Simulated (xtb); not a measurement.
Intended: C₂H₇N₂ (SMILES N[CH]CN), doublet, at a GFN2-xTB geometry, atoms displaced at random by about 0.06 Å a coordinate, GFN2-xTB run with xtb.

Here is a job for xtb.
```
$ xtb mol.xyz --gfn 2 --chrg 0 --uhf 1 --opt --iterations 3 --json

# file mol.xyz
11

N      1.60757005    -0.23204399     0.09323947
C      0.63516533     0.60936952    -0.31916665
C     -0.73000904     0.17940736    -0.60030674
N     -1.44762558    -0.49767701     0.63282049
H      1.39767172    -1.07796775     0.30450233
H      2.24697662     0.09418324     0.82696086
H      0.79382779     1.72345298    -0.08876466
H     -1.27971693     0.96246019    -1.06225146
H     -0.71846931    -0.62896844    -1.38215519
H     -1.51044185     0.23441430     1.34545314
H     -2.18447721    -0.77699905     0.33869975
```

Output, abridged:

```
          :  Broyden damping             0.4000000          :
          :  net charge                          0          :
          :  unpaired electrons                  1          :
          ...................................................

 iter      E             dE          RMSdq      gap      omega  full diag
   1    -13.7218603 -0.137219E+02  0.365E+00    6.55       0.0  T
   2    -13.7779668 -0.561065E-01  0.216E+00    6.51       1.0  T
   3    -13.7846627 -0.669593E-02  0.118E+00    6.77       1.0  T

   *** convergence criteria cannot be satisfied within 3 iterations ***

         #    Occupation            Energy/Eh            Energy/eV
      -------------------------------------------------------------
         1        2.0000           -0.6274570             -17.0740
       ...           ...                  ...                  ...
         7        2.0000           -0.4955796             -13.4854
         8        2.0000           -0.4804997             -13.0751
         9        2.0000           -0.4617901             -12.5659
        10        2.0000           -0.4338316             -11.8052
        11        2.0000           -0.4234941             -11.5239
ERROR STOP

Error termination. Backtrace:
        12        2.0000           -0.3628181              -9.8728
        13        1.0000           -0.2587940              -7.0421 (HOMO)
        14                         -0.0101547              -0.2763 (LUMO)
        15                          0.0692616               1.8847
        16                          0.0926983               2.5224
        17                          0.1385109               3.7691
        18                          0.1691866               4.6038
       ...                                ...                  ...
        23                          0.6071092              16.5203
      -------------------------------------------------------------
                  HL-Gap            0.2486393 Eh            6.7658 eV
             Fermi-level           -0.2226402 Eh           -6.0583 eV

########################################################################
[ERROR] Program stopped due to fatal error
-3- Single point calculation terminated
-2- xtb_calculator_singlepoint: Electronic structure method terminated
-1- scf: Self consistent charge iterator did not converge
########################################################################

abnormal termination of xtb
```

Problem. Why isn't this the intended calculation, and what should change?

Solution. --iterations 3 is too few SCF cycles. The run doesn't converge: `-1- scf: Self consistent charge iterator did not converge`. Mend: leave the default.
```diff
-$ xtb mol.xyz --gfn 2 --chrg 0 --uhf 1 --opt --iterations 3 --json
+$ xtb mol.xyz --gfn 2 --chrg 0 --uhf 1 --opt --json
```
The mended run converges to -13.59378 Eh.
